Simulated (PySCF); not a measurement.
Isomers of C4H8ClFO2S, mass 173.992 u with the commonest isotopes. Level of theory: PBE0/pcSseg-1 in PySCF (dipole) on a GFN2-xTB geometry, gas phase. One conformer each, none proved a minimum here; rigid rotors.

**Question.** Order these by rotational constant B, smallest first.
A. `[CH3:1][CH2:2][C@:3]([CH3:4])([F:5])[S:6](=[O:7])(=[O:8])[Cl:9]` with C1–C2–C3–C4 -55°, C2–C3–S6–O7 49°
B. `[CH3:1][CH:2]([CH3:3])[C@@H:4]([F:5])[S:6](=[O:7])(=[O:8])[Cl:9]` with C1–C2–C4–F5 -174°, C2–C4–S6–O7 -43°
C. `[CH3:1][C@@H:2]([F:3])[C@H:4]([CH3:5])[S:6](=[O:7])(=[O:8])[Cl:9]` with C1–C2–C4–C5 -176°, C2–C4–S6–O7 -78°
D. `[CH3:1][CH2:2][CH2:3][C@H:4]([F:5])[S:6](=[O:7])(=[O:8])[Cl:9]` with C1–C2–C3–C4 177°, C2–C3–C4–F5 -80°, C3–C4–S6–O7 174°

**Answer.** D (697.7 MHz), C (852.2 MHz), B (892.6 MHz), A (1044 MHz).

**Question.** Order these by rotational constant A, largest first.
A. `[CH3:1][C:2]([CH3:3])([CH2:4][F:5])[S:6](=[O:7])(=[O:8])[Cl:9]` with C1–C2–C4–F5 -66°, C1–C2–S6–O7 175°
B. `[CH3:1][CH2:2][C@:3]([CH3:4])([F:5])[S:6](=[O:7])(=[O:8])[Cl:9]` with C1–C2–C3–C4 -55°, C2–C3–S6–O7 49°
C. `[CH3:1][CH2:2][CH2:3][C@H:4]([F:5])[S:6](=[O:7])(=[O:8])[Cl:9]` with C1–C2–C3–C4 177°, C2–C3–C4–F5 -80°, C3–C4–S6–O7 174°
D. `[CH3:1][C@@H:2]([F:3])[C@H:4]([CH3:5])[S:6](=[O:7])(=[O:8])[Cl:9]` with C1–C2–C4–C5 -176°, C2–C4–S6–O7 -78°

**Answer.** D (2052 MHz), A (1974 MHz), C (1882 MHz), B (1770 MHz).

**Question.** Order these by rotational constant C, largest first.
A. `[CH3:1][C:2]([CH3:3])([CH2:4][F:5])[S:6](=[O:7])(=[O:8])[Cl:9]` with C1–C2–C4–F5 -66°, C1–C2–S6–O7 175°
B. `[CH3:1][CH2:2][CH2:3][C@H:4]([F:5])[S:6](=[O:7])(=[O:8])[Cl:9]` with C1–C2–C3–C4 177°, C2–C3–C4–F5 -80°, C3–C4–S6–O7 174°
C. `[CH3:1][CH:2]([CH3:3])[C@@H:4]([F:5])[S:6](=[O:7])(=[O:8])[Cl:9]` with C1–C2–C4–F5 -174°, C2–C4–S6–O7 -43°
D. `[CH3:1][CH2:2][C@:3]([CH3:4])([F:5])[S:6](=[O:7])(=[O:8])[Cl:9]` with C1–C2–C3–C4 -55°, C2–C3–S6–O7 49°
E. `[CH3:1][C@@H:2]([F:3])[C@H:4]([CH3:5])[S:6](=[O:7])(=[O:8])[Cl:9]` with C1–C2–C4–C5 -176°, C2–C4–S6–O7 -78°

**Answer.** D (907.4 MHz), A (811.6 MHz), C (723.0 MHz), E (708.1 MHz), B (672.5 MHz).

```csv
SMILES,point group,Ia (u·Å²),Ib (u·Å²),Ic (u·Å²),κ,μa (D),μb (D),μc (D)
C[C@@H](F)[C@H](C)S(=O)(=O)Cl,C1,246.27,593.04,713.67,-0.79,1.30,1.80,1.13
CCC[C@H](F)S(=O)(=O)Cl,C1,268.55,724.37,751.48,-0.96,4.35,0.03,0.26
CC(C)[C@@H](F)S(=O)(=O)Cl,C1,249.53,566.17,699.00,-0.74,3.43,1.31,1.26
CC[C@](C)(F)S(=O)(=O)Cl,C1,285.54,484.06,556.94,-0.68,3.16,2.28,1.44
CC(C)(CF)S(=O)(=O)Cl,Cs,256.02,576.35,622.71,-0.89,1.54,2.57,0.00
```

Time and hardware: 5 timed runs behind this (PBE0/pcSseg-1 NMR shielding; inputs of 17 atoms) took 38 s to 2.4 min of wall time each (median 67 s), on one thread of Arm Neoverse N1 or Arm Neoverse V1 (where recorded). Some hosts were shared with other jobs, which can slow a run.
